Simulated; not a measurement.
Relaxation path of H6O3Si2 (intended: SMILES O[SiH2]O[SiH2]O) (torsions set: O1-Si2-O3-Si4 = 0 deg, Si2-O3-Si4-O5 = 0 deg, H6-O1-Si2-O3 = 0 deg). Level of theory: PBE0/def2-TZVP, restricted.

```xyz
11

O     -1.2602     0.6025    -0.6422
Si    -0.5354    -0.9018    -1.0454
O      0.7932    -1.2159     0.0043
Si     0.8910     0.1247     1.0799
O     -0.3529     1.2447     0.7019
H     -0.7275     0.9429     0.1200
H     -1.5348    -1.9827    -0.9848
H     -0.0368    -0.8298    -2.4265
H      2.1941     0.7955     0.9413
H      0.7149    -0.3265     2.4696
H     -0.1456     1.5465    -0.2182
```
Charge 0, spin multiplicity 1.

Energy above the end point at the optimiser's evaluations (trial steps that it rejected included):

(evaluation, kcal/mol): (1, 248.82); (2, 78.47); (3, 41.18); (5, 10.00); (6, 5.94); (7, 2.79); (8, 1.19); (9, 0.94); (11, 0.43); (12, 0.41); (13, 0.33); (14, 0.27); (15, 0.20); (17, 0.12); (18, 0.10); (19, 0.03); (20, 0.02); (22, 0.02); (23, 0.01); (24, 0.01); (25, 0.00); (26, 0.00); (28, 0.00); (29, 0.00); (30, 0.00); (31, 0.00); (32, 0.00); (34, 0.00); (35, 0.00); (36, 0.00)

Distances along the way (Å):

| evaluation | O3–Si4 | Si2–O3 | O1–Si2 |
|---|---|---|---|
| 1 | 1.72 | 1.72 | 1.72 |
| 8 | 1.63 | 1.64 | 1.64 |
| 15 | 1.63 | 1.64 | 1.64 |
| 22 | 1.63 | 1.64 | 1.64 |
| 29 | 1.63 | 1.63 | 1.64 |
| 36 | 1.63 | 1.63 | 1.64 |

Outcome: the intended bonds are there; minimum (C1).
